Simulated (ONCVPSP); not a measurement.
**PBEsol ONCV dataset for terbium (Tb), fully relativistic all-electron reference.**

* Element: Tb (Z = 65)
* Generator: ONCVPSP 4.0.1
* Type: optimised norm-conserving Vanderbilt (ONCV)
* Functional: PBEsol
* Relativity: fully relativistic
* Frozen core: [Kr] 4d10 4f8
* Valence charge: 11
* Reference configuration: 5s2 5p6 5d1 (charge +2)
* Partial waves: 5s: rc 1.70 bohr, ncon 5, nbas 10, qcut 6.6 1/bohr, 2 projectors, debl 2.5 Ha; 5p: rc 2.25 bohr, ncon 4, nbas 7, qcut 5.1 1/bohr, 2 projectors, debl 1.4 Ha; 5d: rc 3.45 bohr, ncon 3, nbas 7, qcut 3.7 1/bohr, 2 projectors, debl 3.6 Ha; f scattering state at 0.41 Ha: rc 3.20 bohr, ncon 5, nbas 8, qcut 3.2 1/bohr, 1 projector
* Local potential: polynomial inside 1.30 bohr (lpopt 5, dvloc0 0 Ha)
* Core correction: Teter function, fcfact 1.75, rcfact 1.3

Open shells are filled in proportion to 2j + 1.

All-electron outer shells of the reference configuration (PBEsol, scalar-relativistic, ld1.x):

```
shell  level (eV)  outermost node (bohr)  outermost maximum (bohr)
   5p      -41.77                   0.69                      1.33
   4f      -22.91                      –                      0.55
   5d      -15.14                   0.77                      1.85
```

Q: Does this generation succeed?

A: No. ONCVPSP 4.0.1 stopped with "ERROR pspot: first pseudo wave function has node, program will stop": the optimised pseudo-wave of the first projector has a node, so the radial equation cannot be inverted for a potential. It happened in the s channel.

Run time: the ONCVPSP run behind this lasted 0.28 s of wall time on one thread (processor not recorded).
